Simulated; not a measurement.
Task: Coulomb parameter of the 3d shell of the titanium ion Ti+ in the model configuration [Ar] 3d2 4s1, as a second difference U = [E(n + 0.25) + E(n - 0.25) - 2 E(n)] / (0.25)^2 with all orbitals relaxed. "Bare": the charge of the atom changes with n. "Screened": the 4s shell takes up the change at fixed total charge, which measures U(3d,3d) + U(4s,4s) - 2 U(3d,4s). Method: scalar-relativistic Kohn-Sham, r2SCAN, spin-unpolarised, spherical densities, finite nucleus; meta-GGA in the generalised Kohn-Sham scheme; Fermi nuclear charge, rms radius 3.5921 fm; computed with a radial shooting solver on a logarithmic mesh with Libxc functionals. Estimate both.

Result: U(bare) = 11.610 eV, U(screened by 4s) = 2.040 eV, against the Slater integral F0(3d,3d) = 16.749 eV with frozen orbitals.

Timing: 5 timed runs behind this took 0.06 to 0.07 s of wall time each (median 0.06 s), on one thread (processor not recorded).
